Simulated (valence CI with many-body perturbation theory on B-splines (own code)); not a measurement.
E1 transitions of Og84+

Calculated by valence CI with perturbative core correlation (CI+MBPT): six valence electrons over a frozen Dirac-Fock core [Ar] 3d10, a basis of 9 s, 9 p, 8 d, 6 f, 3 g, 1 h functions for each j, with the one-electron correlation potential Σ1 (screened to all orders), the two-electron term Σ2, the three-electron term Σ3, Breit, model QED; selected single and double excitations, second order for the rest, scaled by the run's own slope (own B-spline code, finite nucleus).

The last digits are not significant, and no measured levels were compared; by estimate large intervals hold to a few tenths of a per cent, small ones and those within an open d or f shell to about a per cent. Among the levels kept, up to 700 cm⁻¹ of a level comes from second order outside the variational space, and about a tenth of that is noise between levels of different J, which matters for small intervals. The start configuration was taken from a lighter ion of the sequence.

Lines 51 to 100 of 159 in falling wavelength, among levels below 1369.0 eV, chosen from the strongest by gf and those to the six lowest levels. Wavelengths and rates use the calculated energies. Electric multipoles are in the length gauge with retardation, E1 and E2 with the static RPA response of the core. Weak lines are less certain than strong ones. Lines between different terms over intervals too small for the method are left out, as are lines whose strength nearly cancels. The highest levels of a list are the least certain.

Levels are named by their leading jj configuration (3d3/2^4 stands for four electrons in 3d with j = 3/2), which in mixed levels can hold well under half, so a name can repeat and another be missing.

```csv
λ vac (nm),Upper,Lower,A (s⁻¹),S (a.u.) with core polarisation,S without
3.666,(4s^2 4p1/2^2 4d3/2 4d5/2) J=4,(4s^2 4p1/2^2 4p3/2 4d5/2) J=4,9.82e+10,2.15e-02,2.23e-02
3.649,(4s^2 4p1/2^2 4d3/2 4f5/2) J=1,(4s^2 4p1/2^2 4p3/2 4f5/2) J=1,3.34e+10,2.41e-03,2.49e-03
3.649,(4s^2 4p1/2^2 4p3/2 4f5/2) J=2,(4s^2 4p1/2^2 4p3/2 4d5/2) J=3,2.50e+10,3.00e-03,3.11e-03
3.648,(4s^2 4p1/2^2 4d3/2 4f5/2) J=4,(4s^2 4p1/2^2 4d3/2 4d5/2) J=4,8.44e+10,1.82e-02,1.88e-02
3.640,(4s^2 4p1/2^2 4d3/2 4d5/2) J=1,(4s^2 4p1/2^2 4p3/2 4d5/2) J=2,7.09e+10,5.06e-03,5.25e-03
3.636,(4s^2 4p1/2^2 4d3/2^2) J=0,(4s^2 4p1/2^2 4p3/2 4d3/2) J=1,2.14e+11,5.07e-03,5.26e-03
3.635,(4s^2 4p1/2^2 4d3/2 4f5/2) J=2,(4s^2 4p1/2^2 4d3/2 4d5/2) J=2,1.70e+10,2.01e-03,2.08e-03
3.625,(4s^2 4p1/2^2 4d3/2 4f5/2) J=4,(4s^2 4p1/2^2 4d3/2 4d5/2) J=3,1.11e+10,2.35e-03,2.43e-03
3.618,(4s^2 4p1/2^2 4d3/2 4f5/2) J=1,(4s^2 4p1/2^2 4p3/2 4f5/2) J=2,8.45e+10,5.93e-03,6.14e-03
3.547,(4s^2 4p1/2^2 4d3/2 4f5/2) J=2,(4s^2 4p1/2^2 4d3/2 4d5/2) J=3,3.04e+10,3.35e-03,3.47e-03
3.515,(4s^2 4p1/2^2 4p3/2 4f5/2) J=3,(4s^2 4p1/2^2 4p3/2 4d5/2) J=2,4.75e+07,7.13e-06,7.02e-06
3.513,(4s^2 4p1/2^2 4p3/2 4f5/2) J=4,(4s^2 4p1/2^2 4p3/2 4d5/2) J=3,1.85e+09,3.56e-04,3.73e-04
3.491,(4s^2 4p1/2^2 4d3/2 4f5/2) J=3,(4s^2 4p1/2^2 4d3/2 4d5/2) J=2,4.86e+08,7.14e-05,7.28e-05
3.461,(4s^2 4p1/2^2 4p3/2 4f5/2) J=2,(4s^2 4p1/2^2 4p3/2 4d5/2) J=2,1.52e+10,1.55e-03,1.60e-03
3.441,(4s^2 4p1/2^2 4d3/2 4f5/2) J=1,(4s^2 4p1/2^2 4d3/2 4d5/2) J=1,3.00e+10,1.81e-03,1.87e-03
3.433,(4s^2 4p1/2^2 4p3/2 4f5/2) J=1,(4s^2 4p1/2^2 4p3/2 4d5/2) J=2,1.06e+10,6.37e-04,6.58e-04
3.431,(4s^2 4p1/2^2 4d3/2 4f5/2) J=3,(4s^2 4p1/2^2 4d3/2 4d5/2) J=4,2.08e+09,2.90e-04,3.02e-04
3.416,(4s^2 4p1/2^2 4p3/2 4f5/2) J=3,(4s^2 4p1/2^2 4p3/2 4d5/2) J=4,7.33e+07,1.01e-05,1.07e-05
3.410,(4s^2 4p1/2^2 4d3/2 4f5/2) J=3,(4s^2 4p1/2^2 4d3/2 4d5/2) J=3,4.42e+09,6.06e-04,6.25e-04
3.382,(4s^2 4p1/2^2 4d3/2 4f5/2) J=1,(4s^2 4p1/2^2 4d3/2 4d5/2) J=2,1.93e+08,1.10e-05,1.12e-05
3.254,(4s^2 4p1/2^2 4d3/2 4f7/2) J=4,(4s^2 4p1/2^2 4p3/2 4f5/2) J=4,8.27e+09,1.27e-03,1.30e-03
3.249,(4s^2 4p1/2^2 4p3/2 4f5/2) J=4,(4s^2 4p1/2^2 4p3/2 4d5/2) J=4,4.06e+08,6.18e-05,6.18e-05
3.203,(4s^2 4p1/2^2 4d3/2 4f7/2) J=3,(4s^2 4p1/2^2 4p3/2 4f5/2) J=4,7.50e+09,8.52e-04,8.83e-04
3.172,(4s^2 4p1/2^2 4d3/2 4f7/2) J=5,(4s^2 4p1/2^2 4p3/2 4f5/2) J=4,6.76e+10,1.17e-02,1.21e-02
3.102,(4s^2 4p1/2^2 4d3/2 4f7/2) J=4,(4s^2 4p1/2^2 4p3/2 4f5/2) J=3,5.20e+10,6.89e-03,7.11e-03
3.098,(4s^2 4p1/2^2 4d3/2 4f7/2) J=3,(4s^2 4p1/2^2 4p3/2 4f5/2) J=2,3.06e+10,3.14e-03,3.24e-03
3.063,(4s^2 4p1/2^2 4d3/2 4f7/2) J=2,(4s^2 4p1/2^2 4p3/2 4f5/2) J=1,4.52e+07,3.21e-06,3.31e-06
3.056,(4s^2 4p1/2^2 4d3/2 4f7/2) J=3,(4s^2 4p1/2^2 4p3/2 4f5/2) J=3,1.55e+10,1.53e-03,1.58e-03
3.041,(4s^2 4p1/2^2 4d3/2 4f7/2) J=2,(4s^2 4p1/2^2 4p3/2 4f5/2) J=2,1.50e+10,1.04e-03,1.08e-03
3.026,(4s^2 4p1/2^2 4p3/2 4f7/2) J=3,(4s^2 4p1/2^2 4p3/2 4d5/2) J=3,1.52e+11,1.46e-02,1.50e-02
3.011,(4s^2 4p1/2^2 4p3/2 4f7/2) J=4,(4s^2 4p1/2^2 4p3/2 4d5/2) J=3,5.53e+11,6.71e-02,6.92e-02
3.001,(4s^2 4p1/2^2 4d3/2 4f7/2) J=2,(4s^2 4p1/2^2 4p3/2 4f5/2) J=3,1.29e+09,8.59e-05,8.88e-05
2.973,(4s^2 4p1/2^2 4p3/2 4f7/2) J=2,(4s^2 4p1/2^2 4p3/2 4d5/2) J=1,6.33e+11,4.10e-02,4.23e-02
2.923,(4s^2 4p1/2^2 4d3/2 4f7/2) J=3,(4s^2 4p1/2^2 4d3/2 4d5/2) J=2,6.33e+11,5.46e-02,5.63e-02
2.921,(4s^2 4p1/2^2 4d3/2 4f7/2) J=4,(4s^2 4p1/2^2 4d3/2 4d5/2) J=4,8.44e+10,9.35e-03,9.65e-03
2.918,(4s^2 4p1/2^2 4p3/2 4f7/2) J=2,(4s^2 4p1/2^2 4p3/2 4d5/2) J=3,1.69e+09,1.04e-04,1.07e-04
2.916,(4s^2 4p1/2^2 4d3/2 4f7/2) J=2,(4s^2 4p1/2^2 4d3/2 4d5/2) J=1,7.49e+11,4.58e-02,4.73e-02
2.907,(4s^2 4p1/2^2 4d3/2 4f7/2) J=4,(4s^2 4p1/2^2 4d3/2 4d5/2) J=3,7.15e+11,7.80e-02,8.05e-02
2.895,(4s^2 4p1/2^2 4p3/2 4f7/2) J=3,(4s^2 4p1/2^2 4p3/2 4d5/2) J=2,8.21e+11,6.88e-02,7.10e-02
2.881,(4s^2 4p1/2^2 4d3/2 4f7/2) J=3,(4s^2 4p1/2^2 4d3/2 4d5/2) J=4,5.58e+09,4.61e-04,4.77e-04
2.873,(4s^2 4p1/2^2 4d3/2 4f7/2) J=2,(4s^2 4p1/2^2 4d3/2 4d5/2) J=2,2.08e+11,1.21e-02,1.25e-02
2.866,(4s^2 4p1/2^2 4d3/2 4f7/2) J=3,(4s^2 4p1/2^2 4d3/2 4d5/2) J=3,2.00e+11,1.63e-02,1.68e-02
2.855,(4s^2 4p1/2^2 4d3/2 4f7/2) J=5,(4s^2 4p1/2^2 4d3/2 4d5/2) J=4,6.95e+11,8.79e-02,9.07e-02
2.832,(4s^2 4p1/2^2 4p3/2 4f7/2) J=5,(4s^2 4p1/2^2 4p3/2 4d5/2) J=4,1.09e+12,1.34e-01,1.38e-01
2.828,(4s^2 4p1/2^2 4p3/2 4f7/2) J=3,(4s^2 4p1/2^2 4p3/2 4d5/2) J=4,4.70e+09,3.67e-04,3.80e-04
2.817,(4s^2 4p1/2^2 4d3/2 4f7/2) J=2,(4s^2 4p1/2^2 4d3/2 4d5/2) J=3,1.20e+10,6.63e-04,6.85e-04
2.815,(4s^2 4p1/2^2 4p3/2 4f7/2) J=4,(4s^2 4p1/2^2 4p3/2 4d5/2) J=4,2.05e+11,2.03e-02,2.10e-02
2.796,(4s^2 4p1/2^2 4p3/2 4f7/2) J=2,(4s^2 4p1/2^2 4p3/2 4d5/2) J=2,3.07e+11,1.66e-02,1.71e-02
2.268,(4s^2 4p1/2^2 4d5/2^2) J=2,(4s^2 4p1/2^2 4p3/2 4d5/2) J=1,1.83e+12,5.27e-02,5.46e-02
2.263,(4s^2 4p1/2^2 4d3/2 4d5/2) J=3,(4s^2 4p1/2^2 4p3/2 4d3/2) J=3,7.91e+11,3.16e-02,3.28e-02
```

Cost: the calculation behind this took 11 min (wall time) on one thread of Intel Xeon at 2.3 GHz. The host was shared with other jobs, which can slow a run.
